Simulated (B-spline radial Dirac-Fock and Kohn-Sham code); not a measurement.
K-shell conversion coefficients of Cf against transition energy

Level of theory: a Dirac-Hartree-Slater potential of the neutral atom with a Latter tail (no hole, which puts coefficients of high multipoles low close above an edge), finite nucleus with surface currents; a radial finite-basis atomic code. Subshells within 1 keV of threshold and pair formation are left out.

```
energy (keV)       E1       E2      E5       M1      M2      M5
         173    0.116    0.153   0.342     6.32    20.5    40.4
         200   0.0848    0.140   0.788     4.19    12.8    51.9
         261   0.0478    0.101    1.14     1.99    5.49    37.3
         500   0.0130   0.0357   0.434    0.332   0.755    4.88
        1000  0.00384   0.0112  0.0852   0.0512   0.109   0.451
        1640  0.00169  0.00479  0.0273   0.0134  0.0303  0.0982
        1830  0.00142  0.00395  0.0214  0.00991  0.0230  0.0717
        1960  0.00127  0.00350  0.0184  0.00820  0.0194  0.0591
        2000  0.00122  0.00338  0.0176  0.00775  0.0184  0.0559
```

**Question.** How fast do they fall between 1830 and 2000 keV?

**Answer.** As powers of the energy: E1 E^-1.63, E2 E^-1.77, E5 E^-2.19, M1 E^-2.77, M2 E^-2.50, M5 E^-2.80.

Values without a named source are computed, but for edge energies of neutral atoms, which are taken from tables.
